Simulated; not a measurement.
Species: the dubnium ion Db3+. Configuration: [Rn] 5f14 6d1 6f1 (not the ground configuration). All-electron calculation, scalar-relativistic Kohn-Sham, PBE, spin-polarised, spherical densities, finite nucleus; open shells are filled with parallel spins first (spin-orbit coupling, left out, can overturn this in heavy ions); Fermi nuclear charge, rms radius 5.96 fm (estimated from 0.836 A^(1/3) + 0.57 fm). Program: a radial shooting solver on a logarithmic mesh with Libxc functionals.

Unscreened Slater integrals over Kohn-Sham orbitals (hartree). They are taken over the spin-up orbitals.

\begin{tabular}{lr}
integral & value \\ \hline
F0(6f,6f) & 0.21840 \\
F2(6f,6f) & 0.11898 \\
F4(6f,6f) & 0.079198 \\
F6(6f,6f) & 0.058504 \\
F0(6f,6d) & 0.26749 \\
F2(6f,6d) & 0.093119 \\
F4(6f,6d) & 0.050063 \\
G1(6f,6d) & 0.072910 \\
G3(6f,6d) & 0.045450 \\
G5(6f,6d) & 0.032395 \\
F0(6f,5f) & 0.28037 \\
F2(6f,5f) & 0.033048 \\
F4(6f,5f) & 0.011277 \\
F6(6f,5f) & 0.0065076 \\
G0(6f,5f) & 0.0071229 \\
G2(6f,5f) & 0.0078533 \\
G4(6f,5f) & 0.0061115 \\
G6(6f,5f) & 0.0047929 \\
F0(6f,6p) & 0.27496 \\
F2(6f,6p) & 0.058667 \\
G2(6f,6p) & 0.013914 \\
G4(6f,6p) & 0.010209 \\
F0(6d,6d) & 0.45331 \\
F2(6d,6d) & 0.24460 \\
F4(6d,6d) & 0.16426 \\
F0(6d,5f) & 0.56101 \\
F2(6d,5f) & 0.17210 \\
F4(6d,5f) & 0.087582 \\
G1(6d,5f) & 0.074332 \\
G3(6d,5f) & 0.061336 \\
G5(6d,5f) & 0.047870 \\
F0(6d,6p) & 0.52061 \\
F2(6d,6p) & 0.25438 \\
G1(6d,6p) & 0.28205 \\
G3(6d,6p) & 0.17782 \\
F0(5f,5f) & 1.0150 \\
F2(5f,5f) & 0.50937 \\
F4(5f,5f) & 0.33549 \\
F6(5f,5f) & 0.24756 \\
F0(5f,6p) & 0.75095 \\
F2(5f,6p) & 0.31380 \\
G2(5f,6p) & 0.17767 \\
G4(5f,6p) & 0.13563 \\
F0(6p,6p) & 0.64836 \\
F2(6p,6p) & 0.35627 \\
\end{tabular}

Derived for the open shells (J is the average intra-shell exchange parameter used in DFT+U). 6d: Racah B = F2/49 - 5 F4/441 = 0.003129 hartree, C = 35 F4/441 = 0.01304 hartree, C/B = 4.17, F4/F2 = 0.672, J = (F2 + F4)/14 = 0.02920 hartree. 6f: F4/F2 = 0.666, F6/F2 = 0.492, J = (286 F2 + 195 F4 + 250 F6)/6435 = 0.009961 hartree.

The calculation behind this took 0.41 s of wall time on one thread (processor not recorded).
